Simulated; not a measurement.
Program: an electronic-structure code.

CH₄ClO₂Si, SMILES `[CH2][Si](O)(O)Cl` radical at its PBE0-D4/def2-TZVP geometry, where that method's forces vanish. Total charge 0; spin multiplicity 2.

```
atom   x (Å)   y (Å)   z (Å)
  C1  -0.902  -0.526   1.133
 Si2   0.068   0.167  -0.245
  O3  -0.407  -0.532  -1.633
  O4   1.679  -0.062  -0.091
 Cl5  -0.273   2.204  -0.312
  H6  -0.548  -1.373   1.712
  H7  -1.867  -0.128   1.426
  H8   0.081  -0.318  -2.431
  H9   2.168   0.567   0.441
```

Q: For each bond, give half the difference of the two atoms' forces along it (eV/Å; positive pushes the atoms apart) under PBE-D4, r2SCAN-D4, B3LYP-D4, ωB97M-V in def2-TZVPP. (Estimate.)

A: The calculation gave: 
```json
{"bond": "C1–Si2", "length (Å)": "1.822", "PBE-D4": "-0.15", "r2SCAN-D4": "-0.01", "B3LYP-D4": "-0.03", "ωB97M-V": "-0.02"}
{"bond": "C1–H6", "length (Å)": "1.085", "PBE-D4": "0.12", "r2SCAN-D4": "-0.01", "B3LYP-D4": "-0.07", "ωB97M-V": "-0.08"}
{"bond": "C1–H7", "length (Å)": "1.084", "PBE-D4": "0.12", "r2SCAN-D4": "-0.01", "B3LYP-D4": "-0.06", "ωB97M-V": "-0.07"}
{"bond": "Si2–O3", "length (Å)": "1.625", "PBE-D4": "0.29", "r2SCAN-D4": "0.04", "B3LYP-D4": "0.08", "ωB97M-V": "0.09"}
{"bond": "Si2–O4", "length (Å)": "1.634", "PBE-D4": "0.29", "r2SCAN-D4": "0.04", "B3LYP-D4": "0.10", "ωB97M-V": "0.08"}
{"bond": "Si2–Cl5", "length (Å)": "2.066", "PBE-D4": "0.08", "r2SCAN-D4": "0.04", "B3LYP-D4": "0.16", "ωB97M-V": "0.02"}
{"bond": "O3–H8", "length (Å)": "0.959", "PBE-D4": "0.32", "r2SCAN-D4": "0.01", "B3LYP-D4": "-0.02", "ωB97M-V": "-0.07"}
{"bond": "O4–H9", "length (Å)": "0.958", "PBE-D4": "0.31", "r2SCAN-D4": "0.01", "B3LYP-D4": "-0.02", "ωB97M-V": "-0.06"}
```

B3LYP here is the variant with VWN-RPA as its local correlation; programs differ in this.

Wall times of runs on this molecule (9 atoms): PBE-D4/def2-TZVPP single point, 4.5 s on 2 threads; PBE0-D4/def2-TZVPP single point, 7 s on 2 threads; B3LYP-D4/def2-TZVPP single point, 8.5 s on 2 threads; r2SCAN-D4/def2-TZVPP single point, 9 s on 2 threads; PBE0-D4/def2-TZVP relaxation, 20 s on one NVIDIA H100 GPU, with 2 threads; wB97M-V/def2-TZVPP single point, 20 s on 2 threads. The processor was AMD EPYC 7R13. The hosts and some GPUs were shared, and the program was a development build.
